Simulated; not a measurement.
The gallium ion Ga3+, 28 electrons, occupied as [Ar] 3d9 4d1 (not the ground configuration). Calculated with a radial shooting solver on a logarithmic mesh with Libxc functionals: Dirac Kohn-Sham, XLYP, spin-unpolarised, spherical densities, finite nucleus; open shells fill j = l - 1/2 first; Fermi nuclear charge, rms radius 3.9973 fm.

Normalised radial functions P(r) = r R(r) (large component), r in bohr:

```
   r/bohr * 3d5/2 (the largest magnitude, 1.12, reaches the edge; | marks zero)
 0.001851 *
 0.002449 *
 0.003214 *
 0.004253 *
 0.005627 *
 0.007386 *
 0.009773 *
  0.01283 *
  0.01697 *
  0.02228 *
  0.02948 *
    0.039 |*
  0.05119 | *
  0.06774 |  *
  0.08891 |     *
   0.1176 |         *
   0.1544 |                *
   0.2043 |                          *
   0.2703 |                                     *
   0.3548 |                                                *
   0.4695 |                                                      *
   0.6162 |                                                     *
   0.8153 |                                              *
     1.07 |                                  *
    1.416 |                    *
    1.874 |          *
    2.459 |   *
    3.254 |*
    4.271 *
    5.651 *
    7.418 *
    9.814 *
```

3d5/2: eigenvalue -65.286 eV, 0 radial nodes, <r> = 0.751 bohr, 90 % of the charge inside 1.26 bohr.

Cost: the run behind this took 0.12 s of wall time on one thread (processor not recorded).
